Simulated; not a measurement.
All-electron atom: Sg3+ in [Rn] 5f14 6d3.

All-electron calculation, Dirac Kohn-Sham, LDA (Slater exchange, Perdew-Wang correlation), spin-unpolarised, spherical densities, point nucleus; open shells are shared between the two j in proportion to 2j + 1. Program: a radial shooting solver on a logarithmic mesh with Libxc functionals.

Energy parts (eV):
| part | energy |
|---|---|
| total | -1110398.64 |
| kinetic | 1518221.54 |
| electron-nucleus | -3012198.59 |
| Hartree | 400161.63 |
| exchange-correlation | -16583.22 |

Orbitals (lengths in bohr, moments of r in powers of bohr; r(max) is where P^2 peaks; r(90%) holds 90 % of the orbital's charge):
orbital  occ.  eigenvalue (eV)  r(90%)    r(max)
1s1/2       2        -165848.6  0.0205  0.006030
2s1/2       2        -32841.69  0.0715   0.03830
2p1/2       2        -31777.52  0.0610   0.02594
2p3/2       4        -23789.65  0.0775   0.03694
3s1/2       2        -8670.183   0.174    0.1095
3p1/2       2        -8193.579   0.167    0.1004
3p3/2       4        -6285.898   0.197    0.1219
3d3/2       4        -5588.576   0.175   0.09254
3d5/2       6        -5241.952   0.183   0.09794
4s1/2       2        -2410.518   0.362    0.2426
4p1/2       2        -2188.878   0.361    0.2376
4p3/2       4        -1657.395   0.418    0.2776
4d3/2       4        -1324.436   0.417    0.2637
4d5/2       6        -1234.215   0.432    0.2743
4f5/2       6        -795.4242   0.419    0.2261
4f7/2       8        -769.5282   0.426    0.2306
5s1/2       2        -606.3293   0.712    0.4875
5p1/2       2        -511.9872   0.735    0.4951
5p3/2       4        -366.2202   0.854    0.5727
5d3/2       4        -232.5294   0.936    0.5984
5d5/2       6        -211.4553   0.976    0.6216
5f5/2       6         -59.3412    1.32    0.6980
5f7/2       8         -55.6237    1.36    0.7127
6s1/2       2        -118.7827    1.53    0.9978
6p1/2       2         -88.3954    1.69     1.065
6p3/2       4         -62.7911    2.05     1.274
6d3/2     1.2         -30.5922    2.85     1.614
6d5/2     1.8         -28.6913    3.00     1.703
6f5/2       0         -10.1858    6.26     3.626
6f7/2       0         -10.1123    6.32     3.671
7s1/2       0         -30.2713    3.59     2.320
7p1/2       0         -23.3105    4.14     2.650
7p3/2       0         -19.3791    4.80     3.137
7d3/2       0         -11.8118    6.64     4.346
7d5/2       0         -11.4141    6.86     4.514

The highest occupied level is 6d5/2 at -28.691 eV. The configuration is held as typed, so some empty levels lie below it. Summed over all electrons, <r^2> = 51.68 bohr^2, which gives a Langevin (diamagnetic) susceptibility term of -40.9 x 10^-6 cm^3/mol.

Timing: the calculation behind this took 0.37 s on one thread of Intel Xeon Platinum 8259CL. The host was shared with other jobs, which can slow a run.
